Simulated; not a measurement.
A search over several starts for the lowest SCF solution of trans-Ti(THF)2Br4 (C₈H₁₆Br₄O₂Ti) at the given spin, in a small basis.

```yaml
crystal:
  periodic: [false, false, false]
  atoms:
    - {symbol: Br, position_ang: [2.466596, -0.142358, 0.020601]}
    - {symbol: Br, position_ang: [-2.469401, 0.143380, -0.029166]}
    - {symbol: Br, position_ang: [0.128658, 2.385697, 0.666599]}
    - {symbol: Br, position_ang: [-0.131195, -2.389338, -0.660000]}
    - {symbol: C, position_ang: [0.888932, -0.090634, 3.027558]}
    - {symbol: C, position_ang: [0.255453, -0.506266, 4.347539]}
    - {symbol: C, position_ang: [-0.473322, -1.802934, 3.967563]}
    - {symbol: C, position_ang: [-1.040012, -1.466845, 2.595728]}
    - {symbol: C, position_ang: [0.943860, -0.029198, -3.012795]}
    - {symbol: C, position_ang: [0.394605, 0.467383, -4.342552]}
    - {symbol: C, position_ang: [-0.166997, 1.846837, -3.970672]}
    - {symbol: C, position_ang: [-0.799206, 1.583738, -2.611696]}
    - {symbol: O, position_ang: [-0.054349, -0.555949, 2.006754]}
    - {symbol: O, position_ang: [0.050976, 0.554186, -2.007197]}
    - {symbol: Ti, position_ang: [-0.001622, -0.000956, -0.000126]}
    - {symbol: H, position_ang: [1.010625, 1.000660, 2.883875]}
    - {symbol: H, position_ang: [1.859707, -0.591107, 2.826729]}
    - {symbol: H, position_ang: [1.013542, -0.644102, 5.142853]}
    - {symbol: H, position_ang: [-0.467850, 0.262329, 4.691273]}
    - {symbol: H, position_ang: [0.243181, -2.647685, 3.896178]}
    - {symbol: H, position_ang: [-1.268770, -2.087069, 4.683619]}
    - {symbol: H, position_ang: [-1.143672, -2.324768, 1.903200]}
    - {symbol: H, position_ang: [-2.005373, -0.919511, 2.638837]}
    - {symbol: H, position_ang: [0.919294, -1.127217, -2.870874]}
    - {symbol: H, position_ang: [1.967855, 0.339623, -2.792376]}
    - {symbol: H, position_ang: [1.179071, 0.507013, -5.123109]}
    - {symbol: H, position_ang: [-0.415708, -0.200126, -4.702926]}
    - {symbol: H, position_ang: [0.651663, 2.591069, -3.881149]}
    - {symbol: H, position_ang: [-0.904463, 2.233702, -4.700493]}
    - {symbol: H, position_ang: [-0.806783, 2.446771, -1.917842]}
    - {symbol: H, position_ang: [-1.825296, 1.163667, -2.675930]}
basis:
  gaussian: {orbitals: def2-SVP, initial_orbitals: start.molden}
hamiltonian: {xc: pbe0, dispersion: d4}
output: {orbitals: {seedname: orbitals}}
```

The file start.molden holds the orbitals of an earlier run on this structure, at another level or in another basis.

```sh
$ dft run in.yaml --threads 2 --pin off --events-out ev --progress --plain --max-ram 22528MiB --backend cuda --devices 0, --max-vram 18GiB
```

Shortened log:

```
Functional definition: PBE0
3838 factors; integrals over basis functions are off by at most 1.5e-3 eV
mean field evaluation 1: about -315859.5968 eV, gradient 1.5e1 eV
mean field evaluation 2: about -315859.9764 eV, gradient 6.8e-1 eV
mean field evaluation 4: about -315860.6695 eV, gradient 3.0e-2 eV
mean field evaluation 8: about -315860.6695 eV, gradient 2.1e-5 eV
mean field evaluation 16: about -315859.9800 eV, gradient 6.5e-1 eV
mean field -315860.66951140 eV, -11607.6655064925 hartree, gradient 2.0e-5 eV, S^2 0.000000; 1 other end points of the search recorded, 0 dependent functions left out
reference -315860.66957238 eV, -11607.6655087333 hartree; 121, 121 occupied and 258, 258 virtual orbitals, 3838 factors
Total energy: -315861.77428793 eV, -11607.7061062810 hartree
```

Hardware: 2 threads of AMD EPYC 7R13 on a shared host and a share (18 GiB) of an NVIDIA H100 80GB HBM3. Wall time 6 s, peak host memory 1.1 GiB.
